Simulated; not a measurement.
ScCl phthalocyanine (C₃₂H₁₆ClN₈Sc). Charge 0, multiplicity 3. Geometry r2SCAN-D4/def2-SVP, that of the neutral singlet; atoms count from 1.

```xyz
58

C     2.086   -5.736    2.464
C     3.331   -5.336    1.936
C     3.498   -4.084    1.341
C     2.388   -3.237    1.297
C     1.141   -3.637    1.825
C     0.972   -4.895    2.410
C     0.219   -2.532    1.595
N    -1.070   -2.580    1.900
C    -1.946   -1.632    1.599
N    -1.697   -0.426    0.982
C    -2.895    0.219    0.763
N    -3.089    1.362    0.120
C    -2.132    2.057   -0.478
N    -0.783    1.778   -0.502
C    -0.153    2.693   -1.316
N     1.126    2.715   -1.665
C     2.014    1.795   -1.316
N     1.811    0.701   -0.504
C     2.962   -0.056   -0.480
N     3.145   -1.226    0.116
C     2.199   -1.897    0.757
N     0.897   -1.503    0.980
C     3.982    0.605   -1.283
C     5.306    0.272   -1.581
C     6.018    1.140   -2.411
C     5.422    2.304   -2.938
C     4.095    2.634   -2.649
C     3.385    1.771   -1.810
C    -1.138    3.645   -1.812
C    -1.030    4.755   -2.654
C    -2.200    5.460   -2.944
C    -3.446    5.061   -2.416
C    -3.556    3.945   -1.584
C    -2.385    3.245   -1.284
C    -3.976   -0.592    1.306
C    -5.360   -0.402    1.355
C    -6.128   -1.404    1.952
C    -5.531   -2.568    2.479
C    -4.150   -2.764    2.421
C    -3.379   -1.758    1.833
H     1.995   -6.725    2.921
H     4.180   -6.024    1.997
H     4.458   -3.765    0.926
H     0.001   -5.195    2.811
H     5.756   -0.636   -1.172
H     7.060    0.917   -2.661
H     6.013    2.960   -3.583
H     3.621    3.531   -3.054
H    -0.060    5.052   -3.060
H    -2.155    6.339   -3.593
H    -4.340    5.639   -2.668
H    -4.517    3.623   -1.173
H    -5.811    0.503    0.941
H    -7.214   -1.286    2.017
H    -6.167   -3.330    2.939
H    -3.676   -3.665    2.821
Sc    0.218    0.523    0.912
Cl    0.687    1.648    2.871
```

Single mean-field runs in def2-SVP are fitted with def2-universal-jkfit. At PBE0-D4/def2-SVP a singlet of charge 0 lies 1.11 eV below the triplet at the same geometry.

(1) Estimate the Mulliken populations of the heavy atoms from the PBE0/def2-SVP orbitals of the program.

(2) Where does the spin sit?

(3) And the Mayer bond orders between heavy atoms (over 0.3, the first 40 of 53)?

Answers

(1) 
```tsv
atom	charge (e)	spin (α − β)	d electrons
C1	-0.02	0.07	–
C2	-0.01	-0.02	–
C3	-0.02	0.08	–
C4	0.00	-0.07	–
C5	-0.02	0.04	–
C6	-0.02	0.00	–
C7	0.22	0.14	–
N8	-0.16	0.09	–
C9	0.22	0.14	–
N10	-0.48	-0.03	–
C11	0.19	0.33	–
N12	-0.12	-0.16	–
C13	0.19	0.33	–
N14	-0.48	-0.03	–
C15	0.22	0.14	–
N16	-0.16	0.09	–
C17	0.22	0.14	–
N18	-0.48	-0.03	–
C19	0.19	0.33	–
N20	-0.12	-0.16	–
C21	0.19	0.33	–
N22	-0.48	-0.03	–
C23	0.00	-0.07	–
C24	-0.02	0.08	–
C25	-0.01	-0.02	–
C26	-0.02	0.07	–
C27	-0.02	0.00	–
C28	-0.02	0.04	–
C29	-0.02	0.04	–
C30	-0.02	0.00	–
C31	-0.02	0.07	–
C32	-0.01	-0.02	–
C33	-0.02	0.08	–
C34	0.00	-0.07	–
C35	0.00	-0.07	–
C36	-0.02	0.08	–
C37	-0.01	-0.02	–
C38	-0.02	0.07	–
C39	-0.02	0.00	–
C40	-0.02	0.04	–
Sc57	0.97	0.01	1.15
Cl58	-0.32	0.00	–
```
Mulliken values depend strongly on the basis.

(2) Summed by element: C 2.28, N -0.26, H -0.03, Sc 0.01, Cl 0.00, of 2 unpaired in all. Largest on single atoms: C13 0.33, C21 0.33, C11 0.33.

(3) N10–Sc57 0.53 (2.14 Å); N14–Sc57 0.53 (2.14 Å); N18–Sc57 0.53 (2.14 Å); N22–Sc57 0.53 (2.14 Å); Sc57–Cl58 1.19 (2.31 Å); C1–C2 1.36 (1.41 Å); C1–C6 1.38 (1.40 Å); C2–C3 1.38 (1.40 Å); C3–C4 1.37 (1.40 Å); C4–C5 1.34 (1.41 Å); C4–C21 1.04 (1.46 Å); C5–C6 1.37 (1.40 Å); C5–C7 1.03 (1.46 Å); C7–N8 1.54 (1.33 Å); C7–N22 1.24 (1.38 Å); N8–C9 1.54 (1.33 Å); C9–N10 1.24 (1.38 Å); C9–C40 1.03 (1.46 Å); N10–C11 1.13 (1.38 Å); C11–N12 1.56 (1.33 Å); C11–C35 1.04 (1.46 Å); N12–C13 1.56 (1.33 Å); C13–N14 1.13 (1.38 Å); C13–C34 1.04 (1.46 Å); N14–C15 1.24 (1.38 Å); C15–N16 1.54 (1.33 Å); C15–C29 1.03 (1.46 Å); N16–C17 1.54 (1.33 Å); C17–N18 1.24 (1.38 Å); C17–C28 1.03 (1.46 Å); N18–C19 1.13 (1.38 Å); C19–N20 1.56 (1.33 Å); C19–C23 1.04 (1.46 Å); N20–C21 1.56 (1.33 Å); C21–N22 1.13 (1.38 Å); C23–C24 1.37 (1.40 Å); C23–C28 1.34 (1.41 Å); C24–C25 1.38 (1.40 Å); C25–C26 1.36 (1.41 Å); C26–C27 1.38 (1.40 Å).
